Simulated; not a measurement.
Valence configurations of Po IV. Method: scalar-relativistic Kohn-Sham, PBE, spin-unpolarised, spherical densities, point nucleus; computed with a radial shooting solver on a logarithmic mesh with Libxc functionals. Energies are relative to [Hg] 6p1; eigenvalues in eV.

valence	E (eV)	e(4f)	e(5d)	e(6p)	e(6s)
[Hg] 6p1	0.000	-202.39	-62.092	-29.981	-43.636
[Xe] 4f14 5d10 6p3	27.729	-205.95	-65.271	-31.644	-
[Xe] 4f14 5d9 6s2 6p2	33.736	-209.46	-67.245	-31.855	-46.274
[Xe] 4f13.5 5d10 6s2 6p1.5	88.630	-213.20	-65.770	-31.063	-45.196
[Xe] 4f13 5d10 6s2 6p2	182.16	-224.15	-69.490	-32.127	-46.737
[Xe] 4f13 5d10 6s1 6p3	196.87	-225.90	-71.054	-32.929	-47.744
[Xe] 4f13 5d9 6s2 6p3	221.20	-231.37	-74.691	-33.928	-49.297
[Xe] 4f13 5d9 6s1 6p4	236.67	-233.08	-76.192	-34.684	-50.247
[Xe] 4f12 5d10 6s2 6p3	384.24	-246.48	-77.051	-34.206	-49.769
[Xe] 4f12 5d9 6s2 6p4	428.81	-253.86	-82.292	-35.942	-52.260

NIST lists [Hg] 6p1 as the ground configuration; this level of theory agrees among the configurations tried. The energies are those of spherical spin-averaged densities, not of single terms.

Cost: 10 timed runs behind this took 0.14 to 0.17 s of wall time each (median 0.15 s), on one thread (processor not recorded).
